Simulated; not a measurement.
Results of a calculation; reference values are marked as such.
Removal energies from the lawrencium ion Lr7+, [Rn] 5f(5/2: 6, 7/2: 4), by Delta-SCF beside the eigenvalue of the level emptied. Level of theory: Dirac Kohn-Sham, PBE, spin-unpolarised, spherical densities, finite nucleus; Fermi nuclear charge, rms radius of each element as measured or else 0.836 A^(1/3) + 0.57 fm (a radial shooting solver on a logarithmic mesh with Libxc functionals). Sub-shells are occupied by j as written (lower j first in brackets).

removed from                         final configuration  Delta-SCF (eV)  -eigenvalue (eV)
6p3/2         [Hg] 5f(5/2: 6, 7/2: 4) 6p(1/2: 2, 3/2: 3)          123.00            115.09
5f7/2                            [Rn] 5f(5/2: 6, 7/2: 3)          123.45            112.65
5f5/2                            [Rn] 5f(5/2: 5, 7/2: 4)          126.77            115.84
6p1/2         [Hg] 5f(5/2: 6, 7/2: 4) 6p(1/2: 1, 3/2: 4)          148.09            139.21

Cost: 5 timed runs behind this needed 0.18 to 0.19 s of wall time each (median 0.19 s), on one thread (processor not recorded).
